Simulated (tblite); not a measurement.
CBr$_{3}$, charge +1, singlet, geometry from GFN2-xTB (a state made from the parent by changing its charge); GFN1-xTB run with tblite.

The tblite input:
```
$ tblite run mol.xyz --method gfn1 --charge 1 --spin 0 --guess eeq --json tblite.json --no-restart

# file mol.xyz
4

Br    -0.89420503     1.58532861     0.04894498
C      0.00008981    -0.00042773     0.01522418
Br    -0.92646503    -1.56696295    -0.03942971
Br     1.82065466    -0.01829233    -0.01212513
```

Output, abridged:

```
xTB calculator
 | screened Coulomb repulsion
 | Coulomb electrostatics
 |  * isotropic Klopman-Ohno-Mataga-Nishimoto electrostatics
 |  * onsite third-order electrostatics
 | DFT-D3(BJ) dispersion correction

halogen bonding energy    0.0000000000000E+00 Eh
repulsion energy          5.7550818549097E-02 Eh
dispersion energy        -2.0021530132233E-03 Eh
number of electrons       2.4000000000000E+01 e
integral cutoff           1.9756696134657E+01 bohr

------------------------------------------------------------
  cycle        total energy    energy error   density error
------------------------------------------------------------
      1     -12.58394721487  -1.2639496E+01   5.1413793E-01
      2     -12.76059842961  -1.7665121E-01   6.9079393E-01
      3     -13.17144378481  -4.1084536E-01   1.5526076E-01
      4     -13.14581444943   2.5629335E-02   1.4113870E-01
      5     -13.17142612106  -2.5611672E-02   8.2502450E-03
      6     -13.17151795315  -9.1832093E-05   1.1996017E-03
      7     -13.17152007088  -2.1177302E-06   2.1822098E-04
      8     -13.17152012912  -5.8244867E-08   1.0674299E-06
------------------------------------------------------------

electronic energy        -1.3227068794660E+01 Eh
total energy             -1.3171520129124E+01 Eh

Post processing:
 | Mayer-Wiberg bond orders

[Info] JSON dump of results written to 'tblite.json'
```
